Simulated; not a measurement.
Problem. Species: Np15+. Configuration: [Xe] 4f14 5d10 (the NIST ground configuration). Method: non-relativistic Kohn-Sham, TPSS, spin-polarised, spherical densities, point nucleus; meta-GGA in the generalised Kohn-Sham scheme; relativity is left out, which matters for an element this heavy; computed with a radial shooting solver on a logarithmic mesh with Libxc functionals. Some entries of the table are withheld. Estimate them.

orbital  occ.  eigenvalue (eV)  <1/r> (bohr^-1)  <r> (bohr)
1s          2        -103048.2            92.46     0.01625
2s          2        -18118.70              (1)     0.06801
2p          6        -17539.56            21.97     0.05735
3s          2        -4773.049            8.647      0.1691
3p          6              (2)              (3)      0.1604
3d         10        -3963.498            8.559      0.1389
4s          2        -1399.620            3.928      0.3598
4p          6        -1268.374            3.851      0.3591
4d         10        -1024.335            3.702      0.3548
4f         14        -686.9484            3.472      0.3404
5s          2        -494.6500            1.856      0.7299
5p          6              (4)            1.777      0.7554
5d         10              (5)            1.611      0.8171

Solution. 
(1) 2s <1/r> (bohr^-1): 21.93
(2) 3p eigenvalue (eV): -4490.130
(3) 3p <1/r> (bohr^-1): 8.609
(4) 5p eigenvalue (eV): -442.4760
(5) 5d eigenvalue (eV): -350.0443

Run time: the calculation behind this needed 0.23 s of wall time on one thread (processor not recorded).
